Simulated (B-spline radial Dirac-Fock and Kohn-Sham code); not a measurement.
# Form factor and incoherent scattering function of Pm⁴⁴⁺

System: the Pm⁴⁴⁺ ion, configuration 1s2 2s2 2p6 3s2 3p5.

The run's input, task.json:

```json
{"items": [{
  "Z": 61,
  "q": 44,
  "cfg": [[1, 0, 2], [2, 0, 2], [2, 1, 6], [3, 0, 2], [3, 1, 5]],
  "A": 145,
  "rrms": 4.962,
  "do": ["scatter"],
  "s": [0.0, 0.07, 0.08, 0.09, 0.11, 0.13, 0.16, 0.19, 0.22, 0.26, 0.31, 0.36, 0.43, 0.51, 0.6, 0.71, 0.85, 1.0, 1.19, 1.4, 1.66, 1.97, 2.33],
  "pz": [0, 0.1, 0.2, 0.3, 0.4, 0.5, 0.6, 0.8, 1.0, 1.2, 1.4, 1.6, 1.8, 2.0, 2.5, 3.0, 4.0, 5.0, 7.0, 10.0, 15.0, 20.0, 30.0, 40.0, 60.0, 100.0],
  "hv_scatter": [1000, 5000, 10000, 17479.3, 20000, 30000, 200000, 1000000]
}]}
```

Command: `python xray_run.py task.json out`

Level of theory: relativistic Hartree-Fock (Dirac-Fock) wave functions, averaged over the configuration; a radial atomic solver. f₀ is the Fourier transform of the spherical electron density, S the Waller-Hartree incoherent function, and s = sin θ/λ. The electron scattering factor follows from the Mott-Bethe formula f_e = 0.023934 Å⁻¹·(Z − f₀)/s².

| s (Å⁻¹) | f₀ | S | f_e (Å) |
| --- | --- | --- | --- |
| 0 | 17.000 | 0.000 | – |
| 0.07 | 16.981 | 0.021 | 215.009 |
| 0.08 | 16.975 | 0.028 | 164.638 |
| 0.09 | 16.969 | 0.035 | 130.104 |
| 0.11 | 16.954 | 0.053 | 87.125 |
| 0.13 | 16.935 | 0.074 | 62.405 |
| 0.16 | 16.902 | 0.112 | 41.228 |
| 0.19 | 16.862 | 0.157 | 29.263 |
| 0.22 | 16.816 | 0.209 | 21.849 |
| 0.26 | 16.743 | 0.291 | 15.669 |
| 0.31 | 16.637 | 0.410 | 11.049 |
| 0.36 | 16.514 | 0.548 | 8.216 |
| 0.43 | 16.313 | 0.770 | 5.784 |
| 0.51 | 16.047 | 1.060 | 4.137 |
| 0.6 | 15.705 | 1.427 | 3.011 |
| 0.71 | 15.232 | 1.922 | 2.173 |
| 0.85 | 14.562 | 2.603 | 1.538 |
| 1 | 13.783 | 3.363 | 1.130 |
| 1.19 | 12.752 | 4.324 | 0.815 |
| 1.4 | 11.614 | 5.335 | 0.603 |
| 1.66 | 10.291 | 6.462 | 0.440 |
| 1.97 | 8.930 | 7.606 | 0.321 |
| 2.33 | 7.692 | 8.694 | 0.235 |

f₀ starts at the number of electrons, 17, and has fallen to half at s ≈ 2.09 Å⁻¹. The sum of ⟨r²⟩ over the electrons is 0.5214 bohr². For an ion f_e diverges as s goes to zero, because of the net charge.

Values without a named source are computed, but for edge energies of neutral atoms, which are taken from tables.
